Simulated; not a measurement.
Problem. The mean radii <r> (bohr) of the occupied orbitals of an atom or ion are listed with their occupations. Calculated with a radial shooting solver on a logarithmic mesh with Libxc functionals: non-relativistic Kohn-Sham, exchange-only PBE, spin-polarised, spherical densities, point nucleus.

| orbital | occ. | <r> |
|---|---|---|
| 1s up | 1 | 0.01699 |
| 1s down | 1 | 0.01699 |
| 2s up | 1 | 0.07123 |
| 2s down | 1 | 0.07123 |
| 2p up | 3 | 0.06009 |
| 2p down | 3 | 0.06009 |
| 3s up | 1 | 0.1779 |
| 3s down | 1 | 0.1779 |
| 3p up | 3 | 0.1688 |
| 3p down | 3 | 0.1688 |
| 3d up | 5 | 0.1465 |
| 3d down | 5 | 0.1465 |
| 4s up | 1 | 0.3823 |
| 4s down | 1 | 0.3822 |
| 4p up | 3 | 0.3825 |
| 4p down | 3 | 0.3825 |
| 4d up | 5 | 0.3806 |
| 4d down | 5 | 0.3806 |
| 4f up | 7 | 0.3720 |
| 4f down | 7 | 0.3720 |
| 5s up | 1 | 0.8025 |
| 5s down | 1 | 0.8024 |
| 5p up | 3 | 0.8413 |
| 5p down | 3 | 0.8412 |
| 5d up | 5 | 0.9515 |
| 5d down | 5 | 0.9513 |
| 6s up | 1 | 1.789 |
| 6s down | 1 | 1.784 |
| 6p up | 3 | 2.008 |
| 6p down | 3 | 1.997 |
| 7s up | 1 | 4.112 |

Name the element and its charge. Open shells, if any, are filled with parallel spins first.

Solution. Z = 89, actinium, charge +2: Ac2+ in [Rn] 7s1. The 1s radius gives Z: for a bare nucleus <r> = 1.5/Z, 0.01685 bohr for Z = 89, and screening makes it slightly larger (0.01699 here). The occupations add up to 87, and the charge is Z minus that.

Cost: the calculation behind this took 0.68 s on one thread (processor not recorded).
